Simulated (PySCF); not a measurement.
Task: What does the PBE0-D3(BJ)/def2-SVP structure of `[CH3][Ga@@H-]([NH3+])[c]1ccccc1` look like in three dimensions?

Result: 
Z-matrix in Å and degrees, rows numbered from 1:
```
C 
Ga  1  1.9855
N   2  2.1644  1  100.08
C   2  1.9903  1  117.23  3   101.03
C   4  1.4050  2  121.48  1   -11.28
C   5  1.3959  4  121.80  2  -176.59
C   6  1.3945  5  119.98  4    -0.02
C   7  1.3944  6  119.48  5    -0.24
C   8  1.3959  7  120.00  6     0.17
H   1  1.1018  2  112.22  3    64.42
H   1  1.1022  2  110.33  3  -176.44
H   1  1.1031  2  112.29  3   -57.32
H   2  1.5860  1  120.65  3  -106.56
H   3  1.0195  2  114.62  1   -67.14
H   3  1.0200  2  109.26  1    54.30
H   3  1.0200  2  109.31  1   171.32
H   5  1.0956  4  119.57  2     3.74
H   6  1.0937  5  120.08  4  -179.83
H   7  1.0932  6  120.28  5  -179.90
H   8  1.0937  7  119.95  6  -179.44
H   9  1.0959  4  119.49  2    -4.07
```

Ga2 (gallium bonded to 2 C, N and H) has angles from 95.0° to 120.7°. N3 (nitrogen bonded to Ga and 3 H) is distorted tetrahedral (angles from 107.2° to 114.6°). The 6-membered ring C4–C5–C6–C7–C8–C9 has internal angles of 117.0° to 121.8° (sum 720°, against 720° for a flat polygon); it is planar, 0.00 Å rms from its mean plane, widest ring torsion 0°.

Method used: PBE0-D3(BJ)/def2-SVP geometry optimisation, gas phase (PySCF 2.14.0).

Point group: C1 (no symmetry element, even within 0.4 Å). No PBE0-D3(BJ)/def2-SVP frequencies stand behind this structure, so it isn't proved a minimum. The numbers are those of one conformer (C1–Ga2–C4–C5 -11°).

Timing: the PBE0-D3(BJ)/def2-SVP geometry optimisation behind this (21 atoms in its input) needed 4 min on one thread of Arm Neoverse V2, with a peak memory of 1.2 GiB. The host was shared with other jobs, which can slow a run.
